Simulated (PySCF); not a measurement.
Compounds:

A. Trifluoroethylene (FC=C(F)F)
B. `BCCC`
C. `CC(F)=C1C=C1`

Spectrum 1. $^{13}$C{$^{1}$H} NMR (computed): δ 137.6 (CH, d, J = 14.6 Hz), 130.7 (C, d, J = 285.8 Hz), 130.3 (CH, d, J = 5.1 Hz), 97.4 (C, d, J = 33.2 Hz), 19.1 (CH3, d, J = 31.2 Hz).

Spectrum 2. $^{13}$C{$^{1}$H} NMR (computed): δ 166.0 (C, ddd, J = 370.0, 357.9, 35.8 Hz), 124.2 (CH, ddd, J = 321.4, 70.0, 20.7 Hz).

Spectrum 3. $^{13}$C{$^{1}$H} NMR (computed): δ 38.6 (CH2), 24.3 (CH2), 19.0 (CH3).

No relativistic terms, in vacuum, single conformer, rapidly exchanging positions averaged. GIAO PBE0/pcSseg-1 shieldings; geometry: PBE0-D3(BJ)/def2-SVP; couplings computed with B3LYP/pcJ-1; PySCF 2.14.0 with density-fitted response routines.

References, each an isolated molecule treated in the same way: $^{13}$C against TMS. One-bond C–F couplings are unscaled and too large by tens of Hz. Carbons bonded to boron are broad in practice. Shifts are as computed. Against solution values, carbons near 30 ppm lie about +2 ppm off and those near 130 ppm about +5 ppm. Of 1211 compounds with measured shifts, 218 miss one by over three times the rms of a fit or turn the order of signals round; such compounds aren't used in these exercises. For the larger molecules the spin–dipole term is left out of H,H and C,H couplings.

Which spectrum belongs to which compound?

## Answers

1–C, 2–A, 3–B.

- Spectrum 1 (C): 5 $^{13}$C signals; δC 137.6 is an alkene CH; δC 130.7 is a fully substituted alkene carbon.
- Spectrum 2 (A): 2 $^{13}$C signals; δC 124.2 is an alkene CH; δC 166.0 is a fully substituted alkene carbon.
- Spectrum 3 (B): 3 $^{13}$C signals; δC 24.3 is an sp3 CH2; δC 19.0 is a methyl carbon.

Wall times with 6 to 13 atoms in the input: PBE0/pcSseg-1 NMR shielding (3 runs), 6.8 to 12 s each; B3LYP/pcJ-1 indirect spin-spin coupling (3 runs), 16 to 27 s each. They ran on one thread (processor not recorded). Each time covers all that its run computed.
